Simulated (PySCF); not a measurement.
**Telling isomers of C₆H₆OP₂ apart by NMR**

[PySCF 2.14: GFN2-xTB geometry; shielding tensors at PBE0/pcSseg-1 (GIAO); single conformer; isolated molecule; rapidly exchanging positions averaged; no relativistic terms]

δ = σ(ref) − σ, references computed at the same level: TMS for $^{1}$H (σref 31.72) and $^{13}$C (σref 186.93). Splittings of carbon signals by F and P are missing where no couplings were computed. Where no couplings were computed, multiplicities follow the n + 1 count of equivalent neighbours, and m marks all less simple cases (inequivalent or close neighbours, rings, F or P nearby). Shifts are as computed. Against solution values, carbons near 30 ppm lie about +3 ppm off and those near 130 ppm about +5 ppm. Of 1211 compounds with measured shifts, 218 miss one by over three times the rms of a fit or turn the order of signals round; such compounds aren't used in these exercises.

(1) Tabulate the signals of `C=C/P=P/c1ccco1`, `CC(=O)c1cpccp1`, `CC(=O)c1ccpcp1`, `Cc1cpc(C=O)pc1`, `CC(=O)c1pcccp1` and their relative energies.

(2) What is the quickest way to tell C=C/P=P/c1ccco1 from CC(=O)c1ccpcp1?

(3) What is the quickest way to tell CC(=O)c1ccpcp1 from CC(=O)c1pcccp1?

(4) What is the quickest way to tell C=C/P=P/c1ccco1 from CC(=O)c1cpccp1?

Results:

(1) 
```json
{"SMILES": "C=C/P=P/c1ccco1", "carbon types": "1×C 4×CH 1×CH2", "δC": "169.4, 157.1, 154.4, 140.9, 119.0, 118.9", "δH": "8.34 (m, 1H), 8.14 (m, 1H), 7.88 (m, 1H), 6.86 (m, 1H), 6.82 (m, 1H), 6.46 (m, 1H)", "E rel. (kcal/mol)": "21.9"}
{"SMILES": "CC(=O)c1cpccp1", "carbon types": "2×C 3×CH 1×CH3", "δC": "203.5, 175.0, 172.9, 168.6, 166.8, 26.2", "δH": "10.11 (m, 1H), 10.04 (m, 1H), 9.71 (m, 1H), 2.79 (s, 3H)", "E rel. (kcal/mol)": "2.5"}
{"SMILES": "CC(=O)c1ccpcp1", "carbon types": "2×C 3×CH 1×CH3", "δC": "203.7, 200.9, 170.7, 161.7, 138.4, 26.6", "δH": "11.25 (m, 1H), 9.40 (m, 1H), 8.64 (m, 1H), 2.71 (s, 3H)", "E rel. (kcal/mol)": "0.0"}
{"SMILES": "Cc1cpc(C=O)pc1", "carbon types": "2×C 3×CH 1×CH3", "δC": "203.5, 197.1, 165.1, 149.5, 31.3", "δH": "10.52 (m, 1H), 9.37 (m, 2H), 2.82 (s, 3H)", "E rel. (kcal/mol)": "2.6"}
{"SMILES": "CC(=O)c1pcccp1", "carbon types": "2×C 3×CH 1×CH3", "δC": "207.7, 202.2, 163.7, 137.3, 29.0", "δH": "9.49 (m, 2H), 8.29 (m, 1H), 2.94 (s, 3H)", "E rel. (kcal/mol)": "0.4"}
```

Energies are electronic energies at PBE0/pcSseg-1 on these geometries, without zero-point or thermal terms, each for the one conformer computed, which needn't be the lowest.

(2) Both give the same number of carbon signals, but DEPT or the intensities differ. The first has a terminal =CH2 carbon at 140.9 ppm, the second a methyl carbon α to a carbonyl (CH3) at 26.6 ppm. Their most deshielded carbons lie at 169.4 and 203.7 ppm. In the proton spectra the most deshielded non-exchanging signals are 8.34 (m, 1H) and 11.25 (m, 1H).

(3) Count the carbon signals: 6 against 5. The first has an aromatic CH at 200.9 ppm, the second a substituted aromatic carbon (C) at 207.7 ppm. Their most deshielded carbons lie at 203.7 and 207.7 ppm. In the proton spectra the most deshielded non-exchanging signals are 11.25 (m, 1H) and 9.49 (m, 2H).

(4) Both give the same number of carbon signals, but DEPT or the intensities differ. The first has a terminal =CH2 carbon at 140.9 ppm, the second a methyl carbon α to a carbonyl (CH3) at 26.2 ppm. Their most deshielded carbons lie at 169.4 and 203.5 ppm. In the proton spectra the most deshielded non-exchanging signals are 8.34 (m, 1H) and 10.11 (m, 1H).

Cost: 5 timed runs behind this (PBE0/pcSseg-1 NMR shielding; inputs of 15 atoms) took 37 s to 2.2 min of wall time each (median 46 s), on one thread of Arm Neoverse V1 (where recorded). Some hosts were shared, so the times are rough.
